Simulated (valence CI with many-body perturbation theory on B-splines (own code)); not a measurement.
**Fl C: magnetic and hyperfine properties of the levels**

Calculated by relativistic CI+MBPT: five valence electrons over a frozen Dirac-Fock core [Ne], radial functions for each j: 11 s, 11 p, 10 d, 8 f, 5 g, 2 h, with the one-electron correlation potential Σ1, the two-electron term Σ2, the three-electron term Σ3, Breit, model QED; selected CI, second order for the rest, scaled by the run's own slope (own B-spline code, finite nucleus).

The last digits are not significant, and no measured levels were compared; by estimate large intervals hold to a few tenths of a per cent, small ones and those within an open d or f shell to about a per cent. Among the levels kept, up to 4000 cm⁻¹ of a level comes from second order outside the variational space, and about a tenth of that is noise between levels of different J, which matters for small intervals. The start configuration was taken from a lighter ion of the sequence.

A/g_I is the dipole constant over the nuclear g factor μ/I (μ in nuclear magnetons, uniformly magnetised nucleus), B/Q the quadrupole constant per barn. Both hold the static response of the core; the bare values leave it out. Large factors of s and p1/2 electrons are usually good to 5 to 10 %; those of open d and f shells near neutrality can be off by tens of per cent, and small factors of p3/2, d and f electrons come from cancelling terms and can be off by a factor of two or in sign, in half-filled shells by more. B is blank for J = 1/2, where it vanishes, and for nearly pure S terms. Energies count from the lowest level.

Levels are named by their leading jj configuration (3d3/2^4 stands for four electrons in 3d with j = 3/2), which in mixed levels can hold well under half, so a name can repeat and another be missing. Letters in brackets count levels of one name in rising energy.

```
                             Level  E (× 10³ cm⁻¹)      g  A/g_I (MHz)  A/g_I bare  B/Q (MHz/b)  B/Q bare
        (3s^2 3p1/2^2 3p3/2) J=3/2            0.00  1.302       993000      980000      2330000   2310000
        (3s^2 3p1/2^2 3d3/2) J=3/2          3271.9  0.762       535000      568000       436000    445000
        (3s^2 3p1/2^2 3d5/2) J=5/2          8222.8  1.168       195000      205000       368000    368000
        (3s^2 3p1/2 3p3/2^2) J=3/2           26483  1.436     -5770000    -5690000        55000     54400
        (3s^2 3p1/2 3p3/2^2) J=5/2           26611  1.161      7780000     7670000          299       334
        (3s^2 3p1/2 3p3/2^2) J=1/2           26845  0.610     3.49e+07    3.44e+07                       
        (3s 3p1/2^2 3p3/2^2) J=5/2           29246  1.409     1.54e+07    1.52e+07       190000    188000
(3s^2 3p1/2 3p3/2 3d3/2) J=3/2 [a]           29547  1.091     -9140000    -8980000      -254000   -250000
        (3s 3p1/2^2 3p3/2^2) J=1/2           29652  1.510     6.20e+07    6.10e+07                       
(3s^2 3p1/2 3p3/2 3d3/2) J=5/2 [a]           29665  0.948      5830000     5760000      -148000   -141000
(3s^2 3p1/2 3p3/2 3d3/2) J=1/2 [a]           29747  0.587     1.57e+07    1.55e+07                       
(3s^2 3p1/2 3p3/2 3d3/2) J=3/2 [b]           29759  0.914      5940000     5880000     -1130000  -1120000
    (3s^2 3p1/2 3p3/2 3d3/2) J=7/2           29810  0.976      5640000     5580000      2750000   2740000
(3s^2 3p1/2 3p3/2 3d3/2) J=5/2 [b]           30324  1.115     -1620000    -1580000      2460000   2440000
(3s^2 3p1/2 3p3/2 3d3/2) J=1/2 [b]           30535  1.656     2.36e+07    2.32e+07                       
(3s^2 3p1/2 3p3/2 3d3/2) J=3/2 [c]           30594  1.171     -4950000    -4860000       129000    123000
(3s 3p1/2^2 3p3/2 3d3/2) J=5/2 [a]           32463  1.203     1.26e+07    1.24e+07       733000    724000
(3s 3p1/2^2 3p3/2 3d3/2) J=3/2 [a]           32483  1.173      3110000     3080000       126000    119000
(3s 3p1/2^2 3p3/2 3d3/2) J=1/2 [a]           32535  2.183     3.75e+07    3.69e+07                       
    (3s 3p1/2^2 3p3/2 3d3/2) J=7/2           32622  1.174     1.16e+07    1.14e+07      2740000   2720000
(3s 3p1/2^2 3p3/2 3d3/2) J=3/2 [b]           32834  1.003      8010000     7900000     -1110000  -1100000
        (3s^2 3p1/2 3d3/2^2) J=5/2           32864  0.799       227000      261000       868000    866000
(3s 3p1/2^2 3p3/2 3d3/2) J=1/2 [b]           33016  0.531     1.66e+07    1.64e+07                       
(3s 3p1/2^2 3p3/2 3d3/2) J=5/2 [b]           33246  0.844       439000      466000       859000    858000
        (3s^2 3p1/2 3d3/2^2) J=1/2           33842  0.612     3.30e+07    3.25e+07                       
        (3s^2 3p1/2 3d3/2^2) J=3/2           33945  0.800     -5870000    -5740000      -195000   -192000
(3s^2 3p1/2 3p3/2 3d5/2) J=7/2 [a]           34435  1.283     -3320000    -3260000      2490000   2470000
    (3s^2 3p1/2 3p3/2 3d5/2) J=9/2           34584  1.150      4330000     4270000      2690000   2670000
(3s^2 3p1/2 3p3/2 3d5/2) J=3/2 [a]           34632  1.293     -6600000    -6490000      -961000   -951000
(3s^2 3p1/2 3p3/2 3d5/2) J=5/2 [a]           34681  1.073      6650000     6560000     -1670000  -1660000
(3s^2 3p1/2 3p3/2 3d5/2) J=5/2 [b]           34874  1.281     -3830000    -3770000      -136000   -133000
(3s^2 3p1/2 3p3/2 3d5/2) J=7/2 [b]           34938  1.116      5340000     5280000      -271000   -266000
(3s^2 3p1/2 3p3/2 3d5/2) J=3/2 [b]           35073  0.917     1.13e+07    1.11e+07       236000    235000
    (3s^2 3p1/2 3p3/2 3d5/2) J=1/2           35095  1.212    -1.18e+07   -1.16e+07                       
        (3s 3p1/2^2 3d3/2^2) J=3/2           35830  0.502    -1.47e+07   -1.44e+07         2540      2940
        (3s 3p1/2^2 3d3/2^2) J=5/2           35981  1.009     1.58e+07    1.55e+07         -810      -997
        (3s 3p1/2^2 3d3/2^2) J=1/2           36302  2.028     7.68e+07    7.55e+07                       
    (3s 3p1/2^2 3p3/2 3d5/2) J=9/2           37180  1.301      8990000     8850000      2680000   2660000
    (3s 3p1/2^2 3p3/2 3d5/2) J=5/2           37449  1.329     1.44e+07    1.41e+07     -1320000  -1310000
(3s 3p1/2^2 3p3/2 3d5/2) J=7/2 [a]           37548  1.257      6190000     6100000       988000    981000
```

Run time: a run of the calculation behind this took 2.8 min (wall time) on one thread of Arm Neoverse V1. The host was shared with other jobs, which can slow a run.
